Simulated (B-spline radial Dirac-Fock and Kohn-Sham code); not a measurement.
## Total and shell-resolved photoionisation of Sg⁴⁺

System: seaborgium as Sg⁴⁺ in the configuration [Rn] 5f14 6d2 (predicted ground configuration).

Calculated with a radial finite-basis atomic code, using independent-particle photoionisation in a Dirac-Hartree-Slater potential with a Latter tail, all multipoles, thresholds from Dirac-Fock ΔSCF.

Computed thresholds (eV): K 164785.9, L1 32868.4, L2 31836.1, L3 23967.0, M1 8777.8, M2 8301.4, M3 6409.4, M4 5685.2, M5 5343.6, N1 2494.7, N2 2269.1, N3 1738.3, N4 1388.8, N5 1298.2, N6 837.2, N7 811.9, O1 651.4, O2 553.5, O3 411.4, O4 267.4, O5 246.4, O6 79.75, O7 76.13, P1 143.3, P2 108.9, P3 81.75, P4 45.79, P5 44.13.

| photon energy (eV) | total (b) | K (%) | L (%) | M (%) | N (%) | O (%) | P (%) |
| --- | --- | --- | --- | --- | --- | --- | --- |
| 88.7 | 1.708e+07 | – | – | – | – | 93.8 | 6.2 |
| 353 | 676800 | – | – | – | – | 82.1 | 17.9 |
| 388 | 733300 | – | – | – | – | 85.7 | 14.3 |
| 561 | 1.107e+06 | – | – | – | – | 94.5 | 5.5 |
| 571 | 1.099e+06 | – | – | – | – | 94.6 | 5.4 |
| 689 | 1.011e+06 | – | – | – | – | 95.4 | 4.6 |
| 909 | 4.100e+06 | – | – | – | 81.3 | 17.9 | 0.8 |
| 1380 | 2.380e+06 | – | – | – | 82.3 | 16.9 | 0.8 |
| 1730 | 1.648e+06 | – | – | – | 82.7 | 16.5 | 0.8 |
| 2050 | 1.237e+06 | – | – | – | 83.2 | 16.0 | 0.8 |
| 3070 | 523200 | – | – | – | 82.3 | 16.7 | 1.0 |
| 4570 | 208000 | – | – | – | 81.0 | 17.7 | 1.3 |
| 4730 | 191800 | – | – | – | 80.9 | 17.8 | 1.3 |
| 20300 | 19480 | – | – | 73.0 | 20.8 | 5.4 | 0.7 |
| 24100 | 28240 | – | 55.5 | 32.5 | 9.3 | 2.4 | 0.3 |
| 25900 | 23400 | – | 55.4 | 32.6 | 9.3 | 2.4 | 0.4 |
| 67300 | 3382 | – | 74.1 | 18.9 | 5.4 | 1.5 | 0.3 |
| 144000 | 465.7 | – | 74.4 | 18.6 | 5.3 | 1.5 | 0.3 |
| 151000 | 411.5 | – | 74.4 | 18.5 | 5.3 | 1.5 | 0.3 |

Run: 5.6 s of CPU time on 1 thread of Intel(R) Xeon(R) 6975P-C (shared host), peak memory 0.49 GiB.
